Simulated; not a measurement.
The gradient vanishes at this geometry of Ti(OH)4 (point group C2v).

```xyz
9

Ti    -0.0001     0.4856     0.0000
O      1.4656     1.5902     0.0000
H      2.4138     1.3901     0.0000
O     -1.1527    -1.1272     0.0000
H     -1.2070    -2.0955     0.0000
O     -1.4662     1.5896     0.0000
H     -2.4143     1.3891     0.0000
O      1.1531    -1.1267     0.0000
H      1.2077    -2.0950     0.0000
```
Charge 0, spin multiplicity 3.

Question: Minimum or saddle, according to PBE/def2-TZVP, unrestricted?

Answer: Saddle of order 2, 315i, 168i cm⁻¹. Modes (cm⁻¹): 315i, 168i, 76, 154, 157, 204 (the lowest ones). The lowest imaginary mode moves mainly H5, H9. Stepping along it and relaxing lowers the energy by 7.51 kcal/mol: the bonds are kept (that point against this one: O–Ti 1.82/2.03 against 1.84/1.98 Å; sorted bond angles differing by up to 25°; H–O–Ti–O torsions 9/26/41° against 0°, perhaps another electronic state), and the point group is then C2 (minimum). Another start of this set ends 1.29 kcal/mol lower than the final point (same bonds; that end against this one: sorted bond angles differing by up to 18°; H–O–Ti–O torsions 1/3/42/43/68/69° against 9/26/41°; C1). At the final point <S²> = 2.01. The multiplicity was held at 3; other spin states were not compared, and one may lie lower.
